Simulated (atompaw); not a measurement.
# PBE PAW (atompaw) dataset for cadmium, scalar-relativistic all-electron reference.

atompaw 4.2.0.5 input, output lines left out:

```
Cd 48
GGA-PBE scalarrelativistic loggrid 1500 logderivrange -7 5 301
5 5 4 0 0 0
5 0 1.5
5 1 0.5
0 0 0
c
c
c
c
v
c
c
v
v
c
v
2
2.20 2.05 2.00 1.45
y
0.05
n
n
y
0.55
n
custom rrkj gramschmidtortho besselshape
bessel
2.20
2.20
1.05
2.20
1.50
2.20
```

All-electron outer shells of the reference configuration (PBE, scalar-relativistic, ld1.x):

```
shell  level (eV)  outermost node (bohr)  outermost maximum (bohr)
   3d     -394.66                      –                      0.27
   4s     -106.96                   0.43                      0.79
   4p      -68.02                   0.43                      0.84
   4d      -12.76                   0.42                      0.98
   5s       -6.34                   1.06                      2.32
   5p       -1.67                   1.19                      3.25
```

Results:

* Cutoffs needed: 80 Ry and 140 Ry (the cutoffs (Ry, on a coarse ladder) from which the occupation-weighted sum of valence levels, in a spherical-Bessel basis at the reference potential, stays within 10 and 1 mRy of its value at 400 Ry)
* Ghost test: no extra level below or beside the all-electron valence levels (s, p, d, f tested) (spherical-Bessel basis up to 400 Ry, 20 bohr box)
* Lowest eigenvalue of the overlap operator: 0.08 (d channel)
* Overlap eigenvalues printed by atompaw (projector basis): 0.102, 0.474, 1.06, 1.3, 2.45, 91.2
* Share of each valence orbital outside the PAW sphere: 5s 70 %, 4p 0 %, 5p 91 %, 4d 7 %

Generation and tests took about 3.6 s on one core of a shared server CPU.
